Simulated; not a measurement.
Computed order of ionisation of plutonium. At each step one electron was removed from each of the four highest sub-shells of the ion before, moves of one valence electron (up to charge 6) and mostly the configuration listed by NIST too were tried, and the lowest configuration was kept. All-electron calculation, Dirac Kohn-Sham, BLYP, spin-unpolarised, spherical densities, finite nucleus; Fermi nuclear charge, rms radius of each element as measured or else 0.836 A^(1/3) + 0.57 fm. Program: a radial shooting solver on a logarithmic mesh with Libxc functionals. Sub-shells are occupied by j as written (lower j first in brackets).

species   lowest configuration found                                                NIST configuration  margin to the next tried (eV)  IE (eV)  NIST IE (eV)       kind
Pu       [Rn] 5f(5/2: 6, 7/2: 0) 7s2                                                              same                          1.534    6.263         6.026       exp.
Pu+      [Rn] 5f(5/2: 6, 7/2: 0) 7s1                                                              same                          0.761   11.775          11.5  semi-emp.
Pu2+         [Rn] 5f(5/2: 6, 7/2: 0)                                                              same                          2.101   21.541          21.1  semi-emp.
Pu3+         [Rn] 5f(5/2: 5, 7/2: 0)                                                              same                          6.246   35.532          35.0  semi-emp.
Pu4+         [Rn] 5f(5/2: 4, 7/2: 0)                                                              same                         10.233   50.998            49     theory
Pu5+         [Rn] 5f(5/2: 3, 7/2: 0)                                                              same                         12.821   67.687            80     theory
Pu6+         [Rn] 5f(5/2: 2, 7/2: 0)  [Hg] 5f(5/2: 3, 7/2: 0) 6p(1/2: 2, 3/2: 3) lies 10.186 eV higher                         10.186   85.445            95     theory
Pu7+         [Rn] 5f(5/2: 1, 7/2: 0)                                            differs (not computed)                          7.219   104.17           109     theory
Pu8+                            [Rn]                                            differs (not computed)                          3.959   124.20           124     theory
Pu9+         [Hg] 6p(1/2: 2, 3/2: 3)                                            differs (not computed)                         15.826   138.92           139     theory
Pu10+        [Hg] 6p(1/2: 2, 3/2: 2)                                            differs (not computed)                         16.463   153.94           159     theory
Pu11+        [Hg] 6p(1/2: 2, 3/2: 1)                                            differs (not computed)                         17.113   169.24           179     theory
Pu12+        [Hg] 6p(1/2: 2, 3/2: 0)                                                              same                         17.773   203.24           200     theory
Pu13+        [Hg] 6p(1/2: 1, 3/2: 0)                                                              same                         24.408   220.49           219     theory

Reference values: NIST Atomic Spectra Database (exp. = measured, semi-emp. = semi-empirical, theory = theoretical value adopted there). Spin polarisation and multiplet splitting are left out, so open shells lie too high by an amount that depends on their filling. Tried without a valid solution: [Rn] 5f(5/2: 6, 7/2: 1) 7s1.

Beside tabulated values, note that spin-unpolarised runs miss the spin-polarisation part of the exchange energy of open shells.

Timing: 15 timed runs behind this took 0.12 to 2.7 s of wall time each (median 0.14 s), on one thread (processor not recorded).
